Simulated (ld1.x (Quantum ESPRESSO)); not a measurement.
## Transferability test, PAW potential for Ni (Z = 28)

* Element: nickel (Ni)
* Generator: ld1.x (Quantum ESPRESSO) 7.5
* Type: PAW
* Functional: LDA (PZ)
* Relativity: scalar-relativistic
* Frozen core: [Ar]
* Valence charge: 10
* Reference configuration: 3d8 4s2 4p0
* Partial waves: 4s (bound): rcut 2.15, rcutus 2.35 bohr; 4s channel at -0.1 Ry: rcut 2.15, rcutus 2.35 bohr; 4p (bound, empty): rcut 1.95, rcutus 2.50 bohr; 4p channel at 0.8 Ry: rcut 1.95, rcutus 2.50 bohr; 3d (bound): rcut 1.10, rcutus 1.45 bohr; 3d channel at -0.05 Ry: rcut 1.10, rcutus 1.45 bohr
* Local potential: all-electron potential smoothed inside 1.55 bohr (lloc = -2)
* Core correction: a·sin(br)/r model core inside 1.15 bohr
* Augmentation charge: PSQ, inside the norm-conserving radii

Energies are relative to the spin-unpolarised reference configuration 3d8 4s2 4p0; without spin polarisation the order of configurations can differ from experiment. Spin-polarised rows fill each open shell by Hund’s rule, majority spin first.

| valence configuration | charge | ΔE all-electron (eV) | error AE − PS (meV) |
| --- | --- | --- | --- |
| 3d8 4s1 4p0 | +1 | 9.601 | -2.3 |
| 3d8 4s0 4p0 | +2 | 27.260 | -11 |
| 3d7 4s0 4p0 | +3 | 65.058 | -213 |
| 3d8 4s1.5 4p0 | +0.5 | 3.843 | -0.7 |
| 3d8 4s0 4p2 | 0 | 9.678 | -2.9 |
| 3d8 4s1 4p1 | 0 | 4.680 | -1.0 |
| 3d7 4s2 4p0 | +1 | 16.406 | -121 |
| 3d8 4s2 4p0 (spin-polarised) | 0 | -0.912 | -3.8 |
| 3d8 4s1 4p0 (spin-polarised) | +1 | 8.231 | -5.4 |

Cost: the run behind this took 1.7 s on one thread (processor not recorded).
